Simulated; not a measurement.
The selenium ion Se3+, 31 electrons, occupied as [Ar] 3d10 4s2 4p1 (the NIST ground configuration). All-electron calculation, scalar-relativistic Kohn-Sham, HCTH/407, spin-polarised, spherical densities, finite nucleus; open shells are filled with parallel spins first; Fermi nuclear charge, rms radius 4.14 fm. Program: a radial shooting solver on a logarithmic mesh with Libxc functionals.

Local quantities along the radius. ELF = 1/(1 + alpha^2) is the electron localisation function; alpha = (tau - tau_W)/tau_unif compares the Pauli kinetic energy density with that of the uniform gas (summed over spins). tau is taken from the large components.

```
   r/bohr * ELF (the largest magnitude, 1, reaches the edge; | marks zero)
 0.003731 |                                                      *
 0.004858 |                                                      *
 0.006377 |                                                      *
 0.008303 |                                                      *
  0.01081 |                                                      *
  0.01408 |                                                      *
  0.01833 |                                                      *
  0.02406 |                                                     *
  0.03133 |                                                  *
   0.0408 |                                         *
  0.05312 |                       *
  0.06917 |               *
   0.0908 |                        *
   0.1182 |                                      *
    0.154 |                                           *
   0.2005 |                                 *
   0.2631 |              *
   0.3426 |                   *
   0.4461 |                                     *
   0.5809 |                                          *
   0.7564 |                                  *
   0.9929 |               *
    1.293 |           *
    1.684 |                              *
    2.192 |                                       *
    2.854 |                         *
    3.747 |  *
    4.879 *
```

On this mesh the ELF has minima near r = 0.069, 0.30, 1.1 bohr, which separate the shells, and maxima near 0.15 (0.79), 0.58 (0.77), 2.2 (0.73).

Self-consistent cycle (total energy in hartree, residual of the potential): 1: -2421.013750, 1e+01; 2: -2427.011962, 5e+00; 3: -2429.208976, 5e-01; 4: -2429.236064, 5e-01; 5: -2429.271574, 1e-01; 6: -2429.274582, 4e-03; 7: -2429.274601, 7e-03; 8: -2429.274603, 1e-04; 9: -2429.274603, 1e-04; 10: -2429.274603, 9e-05; 11: -2429.274603, 2e-04; 12: -2429.274603, 2e-05; 13: -2429.274603, 1e-05; 14: -2429.274603, 9e-06; 15: -2429.274603, 5e-06; 16: -2429.274603, 5e-06; 17: -2429.274603, 2e-06; 18: -2429.274603, 2e-07; 19: -2429.274603, 8e-08; 20: -2429.274603, 8e-08; 21: -2429.274603, 8e-08; 22: -2429.274603, 4e-08; 23: -2429.274603, 4e-09.

Timing: the calculation behind this took 0.31 s of wall time on one thread of Arm Neoverse N1. The host was shared, so the time is rough.
